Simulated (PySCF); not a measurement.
Some computed properties have been withheld. Give your best values.

Ga(PH3)Me3, C3H12GaP.
SMILES: `[CH3][Ga]([CH3])([CH3])<-[PH3]`

```tsv
property	level	value
rotational constants A, B, C	PBE0-D3(BJ)/def2-SVP	2.516, 1.614, 1.611 GHz
dipole moment	wB97X-D/def2-SVPD	3.25 D
HOMO energy	wB97X-D/def2-SVPD	-8.86 eV
LUMO energy	wB97X-D/def2-SVPD	1.46 eV
lowest singlet excitation	TDDFT wB97X-D/def2-SVPD	?
strongest line among the 15 lowest singlet transitions	TDDFT wB97X-D/def2-SVPD	?
lowest triplet excitation (Tamm–Dancoff)	TDA wB97X-D/def2-SVPD	6.36 eV
static isotropic polarisability	wB97X-D/def2-SVPD	98.1 au
electronic spatial extent ⟨r²⟩ about the centre of nuclear charge	wB97X-D/def2-SVPD	?
13C chemical shifts (computed TMS as zero) by class	GIAO B3LYP/pcSseg-1 (pcSseg-2 on Ga)	?
1H chemical shifts (computed TMS as zero) by class	GIAO B3LYP/pcSseg-1 (pcSseg-2 on Ga)	2.88 (3 H), -0.27 (9 H) ppm
isotropic shieldings of nuclei other than C and H, by class	GIAO B3LYP/pcSseg-1 (pcSseg-2 on Ga)	?
core binding energies	ΔSCF SCAN, pcX-2 on the ionised atom, pcseg-1 elsewhere, spin-free X2C, 2p3/2 from a spin–orbit splitting computed afterwards within the 2p shell	P2p3/2 137.6, C1s 289.0 (×3), P1s 2151.2 eV
```

The electronic properties come from PySCF, for the isolated species, density fitting. Geometry: PBE0-D3(BJ)/def2-SVP; no solvent, vibrations or thermal averaging. The calculation (core ionisation apart) is non-relativistic and has no spin–orbit coupling, an omission that weighs most on gallium. Atoms bound to Ga lack the heavy atom's spin–orbit term in their shielding, so their NMR values are less reliable.

What is the electronic spatial extent ⟨r²⟩ about the centre of nuclear charge?

1014 bohr².

What is the lowest singlet excitation?

6.60 eV (188 nm, f = 0.069).

Give the 13C chemical shifts (computed TMS as zero) by class.

-6.4 (3 C) ppm.

The isotropic shieldings of nuclei other than C and H, by class?

510 (1 P), 1280 (1 Ga) ppm.

The strongest line among the 15 lowest singlet transitions?

S11 at 7.52 eV (165 nm, f = 0.168).

In wavenumbers S1 is 53200 cm⁻¹ (1 eV = 8065.54 cm⁻¹). The polarisability is 14.54 Å³ as a volume (1 au = 0.148185 Å³), or 1.29 au for each of the 76 electrons. In atomic units the dipole is 1.28 e·bohr (1 au = 2.5417 D). The principal polarisabilities are 95.6, 95.7 and 103.0 au; their mean is the isotropic value. The rotational constants are those of a nearly prolate symmetric top. No computed singlet falls in the visible range (750 to 380 nm, 1.65 to 3.26 eV); S1 lies 3.34 eV above its blue end.

For the TDDFT job (wB97X-D/def2-SVPD), hardware: one thread of an Intel Xeon Platinum 8488C, no GPU (shared host). Cost: 51 s wall (grids of density and orbitals included), 1.0 GiB resident at most.
